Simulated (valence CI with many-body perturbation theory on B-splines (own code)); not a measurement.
Rg XCIX: what each term of the Hamiltonian does

Calculated by valence CI with perturbative core correlation (CI+MBPT): three valence electrons over a frozen Dirac-Fock core [Ne], radial functions for each j: 11 s, 11 p, 9 d, 7 f, 5 g, 2 h, 1 i, with the one-electron correlation potential Σ1 (screened to all orders), the two-electron term Σ2, the three-electron term Σ3, Breit, model QED; selected single and double excitations, second order for the rest (own B-spline code, finite nucleus).

No measured spectrum was set against this ion. As an estimate, large intervals hold to a few tenths of a per cent, small ones and those within an open d or f shell to about a per cent. The start configuration was taken from a lighter ion of the sequence.

Each rung adds one term. CI alone is the Dirac-Coulomb CI over the frozen core; QED comes last and gives the full result, which names the levels. Energies are above (3s^2 3p1/2) J=1/2 on the same rung, in eV.

Levels are named by their leading jj configuration (3d3/2^4 stands for four electrons in 3d with j = 3/2), which in mixed levels can hold well under half, so a name can repeat and another be missing. Letters in brackets count levels of one name in rising energy.

```csv
Level,CI alone
(3s 3p1/2^2) J=1/2,322.8
(3s^2 3p3/2) J=3/2,2906.9
(3s 3p1/2 3p3/2) J=3/2 [a],3172.4
(3s 3p1/2 3p3/2) J=5/2,3207.9
(3s 3p1/2 3p3/2) J=3/2 [b],3231.9
(3s 3p1/2 3p3/2) J=1/2,3256.4
(3s^2 3d3/2) J=3/2,3319.6
(3s 3p1/2 3d3/2) J=3/2 [a],3527.4
(3s 3p1/2 3d3/2) J=5/2,3567.0
(3p1/2^2 3p3/2) J=3/2,3562.4
(3s 3p1/2 3d3/2) J=1/2,3615.8
(3s 3p1/2 3d3/2) J=3/2 [b],3640.9
(3s^2 3d5/2) J=5/2,3828.2
(3p1/2^2 3d3/2) J=3/2,3917.3
(3s 3p1/2 3d5/2) J=5/2 [a],4099.1
(3s 3p1/2 3d5/2) J=7/2,4131.0
```

**Question.** What do these energies become with core correlation, Breit and QED?

**Answer.** (3s 3p1/2^2) J=1/2 325.5 (+2.75); (3s^2 3p3/2) J=3/2 2875.8 (-31.06); (3s 3p1/2 3p3/2) J=3/2 [a] 3143.5 (-28.92); (3s 3p1/2 3p3/2) J=5/2 3175.4 (-32.50); (3s 3p1/2 3p3/2) J=3/2 [b] 3198.9 (-33.02); (3s 3p1/2 3p3/2) J=1/2 3226.6 (-29.75); (3s^2 3d3/2) J=3/2 3282.6 (-37.08); (3s 3p1/2 3d3/2) J=3/2 [a] 3492.2 (-35.15); (3s 3p1/2 3d3/2) J=5/2 3527.3 (-39.68); (3p1/2^2 3p3/2) J=3/2 3531.4 (-31.07); (3s 3p1/2 3d3/2) J=1/2 3579.7 (-36.15); (3s 3p1/2 3d3/2) J=3/2 [b] 3605.7 (-35.23); (3s^2 3d5/2) J=5/2 3781.2 (-46.94); (3p1/2^2 3d3/2) J=3/2 3883.7 (-33.58); (3s 3p1/2 3d5/2) J=5/2 [a] 4054.8 (-44.30); (3s 3p1/2 3d5/2) J=7/2 4082.1 (-48.84).

**Question.** How does the ionisation energy move along the ladder, and which term matters most?

**Answer.** CI alone 19167, + Σ1 19169, + Σ2 19169, + Σ3 19169, + Breit 19118, + QED 19112 eV. The largest step is Breit, -51 eV.

Cost: the run behind this took 1.8 min of wall time on one thread of Arm Neoverse V1. The host was shared with other jobs, which can slow a run.
